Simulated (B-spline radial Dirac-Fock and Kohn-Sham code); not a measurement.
Electron momentum distribution of Pu⁷⁰⁺: Compton profiles

System: Pu⁷⁰⁺, [Ar] 3d6.

Input file task.json (cfg lists n, l and occupation; rrms is the nuclear radius in fm):

```json
{"items": [{
  "Z": 94,
  "q": 70,
  "cfg": [[1, 0, 2], [2, 0, 2], [2, 1, 6], [3, 0, 2], [3, 1, 6], [3, 2, 6]],
  "A": 244,
  "rrms": 5.8948,
  "do": ["scatter"],
  "s": [0.0, 0.05, 0.1, 0.15, 0.2, 0.25, 0.3, 0.35, 0.4, 0.45, 0.5, 0.6, 0.7, 0.8, 0.9, 1.0, 1.1, 1.2, 1.4, 1.6, 1.8, 2.0, 2.5, 3.0, 3.5, 4.0, 5.0, 6.0],
  "pz": [0, 0.1, 0.14, 0.21, 0.3, 0.43, 0.63, 0.9, 1.3, 1.9, 2.7, 3.9, 5.6, 8.1, 12.0, 17.0, 24.0, 35.0, 51.0, 73.0, 110.0],
  "hv_scatter": [1000, 2000, 5000, 17479.3, 30000, 50000, 100000, 500000]
}]}
```

Run with: `python xray_run.py task.json out`

The computed values come from a radial atomic solver: the impulse approximation on relativistic Hartree-Fock (Dirac-Fock) wave functions, averaged over the configuration. pz is in atomic units of momentum; subshell profiles are per electron, for a selection of subshells; open shells are spread over both j values by their weights.

| pz | J total | J 2s1/2 | J 3s1/2 | J 3p3/2 | J 3d5/2 |
| --- | --- | --- | --- | --- | --- |
| 5.6 | 0.5406 | 0.0235 | 0.0344 | 0.0328 | 0.0229 |
| 8.1 | 0.4864 | 0.0214 | 0.0217 | 0.0287 | 0.0226 |
| 12 | 0.3828 | 0.0174 | 0.00879 | 0.0185 | 0.0206 |
| 17 | 0.2608 | 0.0119 | 0.00460 | 0.00715 | 0.0154 |
| 24 | 0.1527 | 0.00592 | 0.00418 | 0.00201 | 0.00763 |
| 35 | 0.07363 | 0.00160 | 0.00154 | 0.00165 | 0.00182 |
| 51 | 0.02990 | 0.000625 | 0.000202 | 0.000778 | 0.000218 |
| 73 | 0.01157 | 0.000570 | 0.000142 | 0.000177 | 1.75e-05 |
| 110 | 0.003675 | 0.000283 | 7.73e-05 | 1.90e-05 | < 1e-6 |

Q: What is the peak value J(0), and which subshell contributes most to it?

A: J(0) = 0.5927. The 3p3/2 subshell gives the largest part, 23 %.

Mean momentum ⟨p⟩ by subshell (a.u.): 1s1/2 116, 2s1/2 41.5, 2p1/2 53.6, 2p3/2 42.7, 3s1/2 21.5, 3p1/2 25.4, 3p3/2 22.2, 3d3/2 26.5, 3d5/2 25.5.
